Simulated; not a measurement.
**Nudged elastic band run: BClFH₃O₂**

The input (input.yaml):

```yaml
crystal:
  periodic: [false, false, false]
  atoms:
    - { symbol: B, position_ang: [-0.034902, -0.650481, -0.453377] }
    - { symbol: F, position_ang: [0.091631, 0.29285, 0.495897] }
    - { symbol: O, position_ang: [1.064069, -1.199895, -0.990033] }
    - { symbol: H, position_ang: [1.8749, -0.862424, -0.637328] }
    - { symbol: O, position_ang: [-1.257614, -1.028114, -0.853036] }
    - { symbol: H, position_ang: [-1.964027, -0.579056, -0.411325] }
    - { symbol: Cl, position_ang: [0.058804, 3.211535, 2.372721] }
    - { symbol: H, position_ang: [0.104439, 2.131284, 1.711679] }
basis:
  gaussian: { orbitals: "6-31G*" }
hamiltonian:
  xc: hf
neb:
  order_check: false
  images: 7
  f_tol: 0.05
  max_iterations: 60
  final_atoms:
    - { symbol: B, position_ang: [-0.02853124, 0.4602196, -0.50521321] }
    - { symbol: F, position_ang: [0.11556059, 0.04758211, 2.36976366] }
    - { symbol: O, position_ang: [1.14428062, -0.1573526, -0.72411453] }
    - { symbol: H, position_ang: [1.10802646, -1.09389831, -0.85636327] }
    - { symbol: O, position_ang: [-1.2549462, -0.08686467, -0.55201285] }
    - { symbol: H, position_ang: [-1.29226438, -1.02455538, -0.6743776] }
    - { symbol: Cl, position_ang: [0.04625627, 2.20989202, -0.16451366] }
    - { symbol: H, position_ang: [0.09891787, 0.96067623, 2.34202945] }
  initial_path:
    images:
      - { positions_ang: [[-0.034902, -0.650481, -0.453377], [0.091631, 0.29285, 0.495897], [1.064069, -1.199895, -0.990033], [1.8749, -0.862424, -0.637328], [-1.257614, -1.028114, -0.853036], [-1.964027, -0.579056, -0.411325], [0.058804, 3.211535, 2.372721], [0.104439, 2.131284, 1.711679]] }
      - { positions_ang: [[-0.02645901, -0.49039422, -0.33715732], [0.06498506, 0.24526503, 0.79133301], [1.10445991, -0.91863034, -0.91266974], [1.78436031, -0.90660125, -0.67006175], [-1.24726603, -0.78122001, -0.81556625], [-1.9080121, -0.65029304, -0.41920532], [0.07409904, 2.92792185, 1.91805889], [0.09113282, 1.88965099, 1.68046649]] }
      - { positions_ang: [[-0.01801603, -0.33030745, -0.22093765], [0.03833913, 0.19768006, 1.08676901], [1.14485083, -0.63736568, -0.83530648], [1.69382062, -0.95077851, -0.7027955], [-1.23691806, -0.53432603, -0.77809651], [-1.85199719, -0.72153009, -0.42708564], [0.08939407, 2.6443087, 1.46339679], [0.07782663, 1.64801799, 1.64925397]] }
      - { positions_ang: [[-0.00957304, -0.17022067, -0.10471797], [0.01169319, 0.1500951, 1.38220502], [1.18524174, -0.35610103, -0.75794323], [1.60328092, -0.99495576, -0.73552924], [-1.22657009, -0.28743204, -0.74062676], [-1.79598229, -0.79276713, -0.43496595], [0.10468911, 2.36069555, 1.00873468], [0.06452045, 1.40638498, 1.61804146]] }
      - { positions_ang: [[-0.00113006, -0.0101339, 0.0115017], [-0.01495275, 0.10251013, 1.67764103], [1.22563266, -0.07483637, -0.68057997], [1.51274123, -1.03913301, -0.76826299], [-1.21622212, -0.04053806, -0.70315702], [-1.73996738, -0.86400417, -0.44284627], [0.11998415, 2.0770824, 0.55407258], [0.05121427, 1.16475198, 1.58682894]] }
      - { positions_ang: [[-0.00798035, 0.10745448, -0.11767703], [0.01767559, 0.08877812, 1.85067169], [1.20529465, -0.09546542, -0.69146361], [1.41156254, -1.05282434, -0.79028806], [-1.22590314, -0.05211971, -0.66537098], [-1.62804163, -0.90414197, -0.5007291], [0.10155218, 2.11028481, 0.37442602], [0.06314017, 1.11373304, 1.77562907]] }
      - { positions_ang: [[-0.01483065, 0.22504285, -0.24685575], [0.05030392, 0.07504612, 2.02370235], [1.18495664, -0.11609448, -0.70234725], [1.31038384, -1.06651566, -0.81231313], [-1.23558416, -0.06370136, -0.62758493], [-1.51611588, -0.94427978, -0.55861193], [0.08312021, 2.14348721, 0.19477946], [0.07506607, 1.0627141, 1.9644292]] }
      - { positions_ang: [[-0.02168094, 0.34263122, -0.37603448], [0.08293226, 0.06131411, 2.19673301], [1.16461863, -0.13672354, -0.71323089], [1.20920515, -1.08020699, -0.8343382], [-1.24526518, -0.07528301, -0.58979889], [-1.40419013, -0.98441758, -0.61649476], [0.06468824, 2.17668962, 0.0151329], [0.08699197, 1.01169516, 2.15322932]] }
      - { positions_ang: [[-0.02853124, 0.4602196, -0.50521321], [0.11556059, 0.04758211, 2.36976366], [1.14428062, -0.1573526, -0.72411453], [1.10802646, -1.09389831, -0.85636327], [-1.2549462, -0.08686467, -0.55201285], [-1.29226438, -1.02455538, -0.6743776], [0.04625627, 2.20989202, -0.16451366], [0.09891787, 0.96067623, 2.34202945]] }
```

Launched with:

```bash
$ dft run input.yaml --threads 1 --pin off --max-ram 2048MiB --backend cpu --events-out ev --progress --plain --runs-dir out
```

Output, in part (warnings, iteration lines):

```
NEB end point (image 0): max|allowed force component| = 2.554e-2 eV/Å (the criterion of neb.relax_end_points is 1.000e-2)
NEB end point (image 8): max|allowed force component| = 2.517e-2 eV/Å (the criterion of neb.relax_end_points is 1.000e-2)
NEB iter   1: max|band force component| = 5.083e1 eV/Å  barrier→ = 11.4020 eV  barrier← = 10.3793 eV  Δτ_max = 0.1982 Å  (306 SCF iters)
NEB iter   2: max|band force component| = 5.244e0 eV/Å  barrier→ = 3.1258 eV  barrier← = 2.1032 eV  Δτ_max = 0.1960 Å  (231 SCF iters)
NEB iter   3: max|band force component| = 3.206e0 eV/Å  barrier→ = 2.5540 eV  barrier← = 1.5314 eV  Δτ_max = 0.1987 Å  (227 SCF iters)
NEB iter   4: max|band force component| = 2.684e0 eV/Å  barrier→ = 2.3933 eV  barrier← = 1.3707 eV  Δτ_max = 0.1916 Å  (226 SCF iters)
NEB iter   5: max|band force component| = 2.782e0 eV/Å  barrier→ = 2.3982 eV  barrier← = 1.3756 eV  Δτ_max = 0.1004 Å  (220 SCF iters)
NEB iter   6: max|band force component| = 1.704e0 eV/Å  barrier→ = 2.3538 eV  barrier← = 1.3311 eV  Δτ_max = 0.1003 Å  (223 SCF iters)
NEB iter   7: max|band force component| = 9.950e-1 eV/Å  barrier→ = 2.2640 eV  barrier← = 1.2414 eV  Δτ_max = 0.1005 Å  (221 SCF iters)
NEB iter   8: max|band force component| = 1.317e0 eV/Å  barrier→ = 2.2322 eV  barrier← = 1.2095 eV  Δτ_max = 0.0501 Å  (221 SCF iters)
NEB iter   9: max|band force component| = 5.557e-1 eV/Å  barrier→ = 2.2222 eV  barrier← = 1.1996 eV  Δτ_max = 0.1006 Å  (226 SCF iters)
NEB iter  10: max|band force component| = 5.313e-1 eV/Å  barrier→ = 2.1891 eV  barrier← = 1.1665 eV  Δτ_max = 0.1005 Å  (221 SCF iters)
NEB iter  11: max|band force component| = 8.277e-1 eV/Å  barrier→ = 2.0945 eV  barrier← = 1.0719 eV  Δτ_max = 0.0501 Å  (223 SCF iters)
NEB iter  12: max|band force component| = 6.499e-1 eV/Å  barrier→ = 2.0250 eV  barrier← = 1.0024 eV  Δτ_max = 0.0503 Å  (224 SCF iters)
NEB iter  13: max|band force component| = 5.825e-1 eV/Å  barrier→ = 1.9725 eV  barrier← = 0.9498 eV  Δτ_max = 0.1002 Å  (226 SCF iters)
NEB iter  14: max|band force component| = 9.819e-1 eV/Å  barrier→ = 1.7761 eV  barrier← = 0.7535 eV  Δτ_max = 0.0506 Å  (222 SCF iters)
NEB iter  15: max|band force component| = 7.772e-1 eV/Å  barrier→ = 1.6802 eV  barrier← = 0.6575 eV  Δτ_max = 0.0504 Å  (219 SCF iters)
NEB iter  16: max|band force component| = 6.809e-1 eV/Å  barrier→ = 1.5832 eV  barrier← = 0.5606 eV  Δτ_max = 0.1002 Å  (215 SCF iters)
NEB iter  17: max|band force component| = 5.936e-1 eV/Å  barrier→ = 1.3722 eV  barrier← = 0.3496 eV  Δτ_max = 0.2000 Å  (224 SCF iters)
NEB iter  18: max|band force component| = 6.194e-1 eV/Å  barrier→ = 1.2648 eV  barrier← = 0.2422 eV  Δτ_max = 0.1000 Å  (218 SCF iters)
NEB iter  19: max|band force component| = 7.033e-1 eV/Å  barrier→ = 1.3215 eV  barrier← = 0.2988 eV  Δτ_max = 0.0508 Å  (223 SCF iters)
NEB iter  20: max|band force component| = 5.432e-1 eV/Å  barrier→ = 1.3440 eV  barrier← = 0.3214 eV  Δτ_max = 0.0501 Å  (224 SCF iters)
NEB iter  21: max|band force component| = 1.458e0 eV/Å  barrier→ = 1.4108 eV  barrier← = 0.3881 eV  CI = image 5  Δτ_max = 0.1002 Å  (226 SCF iters)
NEB iter  22: max|band force component| = 1.403e0 eV/Å  barrier→ = 1.3438 eV  barrier← = 0.3212 eV  CI = image 5  Δτ_max = 0.0500 Å  (217 SCF iters)
NEB iter  23: max|band force component| = 2.002e0 eV/Å  barrier→ = 1.3786 eV  barrier← = 0.3560 eV  CI = image 5  Δτ_max = 0.1003 Å  (227 SCF iters)
NEB iter  24: max|band force component| = 2.166e0 eV/Å  barrier→ = 1.4149 eV  barrier← = 0.3923 eV  CI = image 5  Δτ_max = 0.1995 Å  (222 SCF iters)
NEB iter  25: max|band force component| = 3.869e0 eV/Å  barrier→ = 1.6747 eV  barrier← = 0.6521 eV  CI = image 5  Δτ_max = 0.2000 Å  (219 SCF iters)
NEB iter  26: max|band force component| = 3.369e0 eV/Å  barrier→ = 2.1347 eV  barrier← = 1.1121 eV  CI = image 5  Δτ_max = 0.1992 Å  (221 SCF iters)
NEB iter  27: max|band force component| = 3.090e0 eV/Å  barrier→ = 2.7287 eV  barrier← = 1.7060 eV  CI = image 5  Δτ_max = 0.1971 Å  (234 SCF iters)
NEB iter  28: max|band force component| = 3.890e0 eV/Å  barrier→ = 2.4626 eV  barrier← = 1.4400 eV  CI = image 5  Δτ_max = 0.2000 Å  (222 SCF iters)
NEB iter  29: max|band force component| = 5.677e0 eV/Å  barrier→ = 2.7544 eV  barrier← = 1.7317 eV  CI = image 5  Δτ_max = 0.2000 Å  (220 SCF iters)
NEB iter  30: max|band force component| = 5.393e0 eV/Å  barrier→ = 2.7061 eV  barrier← = 1.6835 eV  CI = image 5  Δτ_max = 0.1988 Å  (223 SCF iters)
NEB iter  31: max|band force component| = 5.369e0 eV/Å  barrier→ = 2.7675 eV  barrier← = 1.7448 eV  CI = image 4  Δτ_max = 0.2000 Å  (222 SCF iters)
NEB iter  32: max|band force component| = 1.745e0 eV/Å  barrier→ = 2.6179 eV  barrier← = 1.5953 eV  CI = image 4  Δτ_max = 0.2000 Å  (220 SCF iters)
NEB iter  33: max|band force component| = 1.734e0 eV/Å  barrier→ = 2.6531 eV  barrier← = 1.6305 eV  CI = image 4  Δτ_max = 0.1023 Å  (222 SCF iters)
NEB iter  34: max|band force component| = 1.518e0 eV/Å  barrier→ = 2.6250 eV  barrier← = 1.6024 eV  CI = image 4  Δτ_max = 0.1004 Å  (218 SCF iters)
NEB iter  35: max|band force component| = 7.810e-1 eV/Å  barrier→ = 2.4905 eV  barrier← = 1.4678 eV  CI = image 4  Δτ_max = 0.1004 Å  (222 SCF iters)
NEB iter  36: max|band force component| = 7.302e-1 eV/Å  barrier→ = 2.4592 eV  barrier← = 1.4366 eV  CI = image 4  Δτ_max = 0.1004 Å  (226 SCF iters)
NEB iter  37: max|band force component| = 5.496e-1 eV/Å  barrier→ = 2.3735 eV  barrier← = 1.3509 eV  CI = image 4  Δτ_max = 0.1001 Å  (223 SCF iters)
NEB iter  38: max|band force component| = 5.092e-1 eV/Å  barrier→ = 2.3024 eV  barrier← = 1.2798 eV  CI = image 4  Δτ_max = 0.0999 Å  (224 SCF iters)
NEB iter  39: max|band force component| = 9.276e-1 eV/Å  barrier→ = 2.1793 eV  barrier← = 1.1567 eV  CI = image 4  Δτ_max = 0.0999 Å  (224 SCF iters)
NEB iter  40: max|band force component| = 1.525e0 eV/Å  barrier→ = 2.0287 eV  barrier← = 1.0060 eV  CI = image 4  Δτ_max = 0.1001 Å  (225 SCF iters)
NEB iter  41: max|band force component| = 1.953e0 eV/Å  barrier→ = 1.9314 eV  barrier← = 0.9088 eV  CI = image 4  Δτ_max = 0.1965 Å  (224 SCF iters)
NEB iter  42: max|band force component| = 3.747e0 eV/Å  barrier→ = 1.6703 eV  barrier← = 0.6477 eV  CI = image 5  Δτ_max = 0.2000 Å  (221 SCF iters)
NEB iter  43: max|band force component| = 4.346e0 eV/Å  barrier→ = 2.1560 eV  barrier← = 1.1334 eV  CI = image 5  Δτ_max = 0.1985 Å  (226 SCF iters)
NEB iter  44: max|band force component| = 2.282e0 eV/Å  barrier→ = 1.5010 eV  barrier← = 0.4784 eV  CI = image 5  Δτ_max = 0.1985 Å  (218 SCF iters)
NEB iter  45: max|band force component| = 8.621e-1 eV/Å  barrier→ = 1.0915 eV  barrier← = 0.0688 eV  CI = image 5  Δτ_max = 0.2000 Å  (218 SCF iters)
NEB iter  46: max|band force component| = 3.188e0 eV/Å  barrier→ = 0.9862 eV  barrier← = -0.0364 eV  CI = image 6  Δτ_max = 0.1003 Å  (220 SCF iters)
NEB iter  47: max|band force component| = 3.034e0 eV/Å  barrier→ = 1.0497 eV  barrier← = 0.0271 eV  CI = image 6  Δτ_max = 0.2000 Å  (224 SCF iters)
NEB iter  48: max|band force component| = 1.208e0 eV/Å  barrier→ = 1.4154 eV  barrier← = 0.3928 eV  CI = image 5  Δτ_max = 0.1992 Å  (220 SCF iters)
NEB iter  49: max|band force component| = 1.669e0 eV/Å  barrier→ = 1.2534 eV  barrier← = 0.2308 eV  CI = image 5  Δτ_max = 0.2000 Å  (219 SCF iters)
NEB iter  50: max|band force component| = 5.349e0 eV/Å  barrier→ = 1.4719 eV  barrier← = 0.4493 eV  CI = image 4  Δτ_max = 0.1000 Å  (225 SCF iters)
NEB iter  51: max|band force component| = 3.516e0 eV/Å  barrier→ = 1.3292 eV  barrier← = 0.3065 eV  CI = image 5  Δτ_max = 0.2000 Å  (226 SCF iters)
NEB iter  52: max|band force component| = 2.032e0 eV/Å  barrier→ = 1.2834 eV  barrier← = 0.2608 eV  CI = image 5  Δτ_max = 0.1967 Å  (219 SCF iters)
NEB iter  53: max|band force component| = 1.841e0 eV/Å  barrier→ = 1.1782 eV  barrier← = 0.1556 eV  CI = image 5  Δτ_max = 0.1961 Å  (219 SCF iters)
NEB iter  54: max|band force component| = 3.358e0 eV/Å  barrier→ = 1.0222 eV  barrier← = -0.0004 eV  CI = image 7  Δτ_max = 0.1957 Å  (226 SCF iters)
NEB iter  55: max|band force component| = 3.025e0 eV/Å  barrier→ = 1.1664 eV  barrier← = 0.1438 eV  CI = image 6  Δτ_max = 0.1991 Å  (213 SCF iters)
NEB iter  56: max|band force component| = 1.519e0 eV/Å  barrier→ = 1.4825 eV  barrier← = 0.4599 eV  CI = image 5  Δτ_max = 0.1989 Å  (208 SCF iters)
NEB iter  57: max|band force component| = 2.329e0 eV/Å  barrier→ = 1.4302 eV  barrier← = 0.4076 eV  CI = image 5  Δτ_max = 0.2000 Å  (222 SCF iters)
NEB iter  58: max|band force component| = 2.306e0 eV/Å  barrier→ = 1.5252 eV  barrier← = 0.5026 eV  CI = image 5  Δτ_max = 0.2000 Å  (223 SCF iters)
NEB iter  59: max|band force component| = 2.687e0 eV/Å  barrier→ = 1.7107 eV  barrier← = 0.6881 eV  CI = image 5  Δτ_max = 0.1985 Å  (223 SCF iters)
NEB iter  60: max|band force component| = 3.541e0 eV/Å  barrier→ = 2.0487 eV  barrier← = 1.0261 eV  CI = image 5  Δτ_max = 0.1993 Å  (226 SCF iters)
Error: NEB band did not converge after 60 iterations: max|band force component| = 3.54e0 eV/Å (threshold 5.0e-2); raise `neb.max_iterations` in a new run, which can start from the last band evaluated (`neb.initial_path`, with `crystal.atoms` and `neb.final_atoms` set to its first and last images), …
```

It did not converge within its limit. The band didn't meet its force threshold, so its energies are provisional: the largest band force was still 3.54 eV/Å, and over the last iterations the top moved between 1.53 and 2.05 eV. Neighbouring images lie up to 2.2 Å apart, so the band is torn or far too coarse. Inner images lie below an end point, which means an intermediate or an end that isn't the lowest structure nearby. The orbitals stay closed-shell, which can raise the energy where a bond breaks towards radicals; this wasn't checked here.

Final band (atoms are numbered from 1 in the order of the input):

```tsv
image	path coordinate (Å)	energy (kJ/mol)	B1–F2 (Å)	Cl7–H8 (Å)	B1–Cl7 (Å)
0	0.00	0.0	1.34	1.27	4.79
1	2.19	-1.0	1.34	1.27	4.24
2	4.38	-12.5	1.32	1.27	4.40
3	6.57	-5.5	1.33	1.27	4.06
4	8.76	30.0	1.35	1.29	2.93
5	10.95	197.7	2.85	2.67	1.84
6	12.54	86.3	2.92	2.80	1.81
7	14.14	87.9	3.05	2.77	1.79
8	15.74	98.7	2.91	2.80	1.78
```

The run took 7.8 min on 1 thread of Arm Neoverse V2 (shared host), peak memory 0.16 GiB.
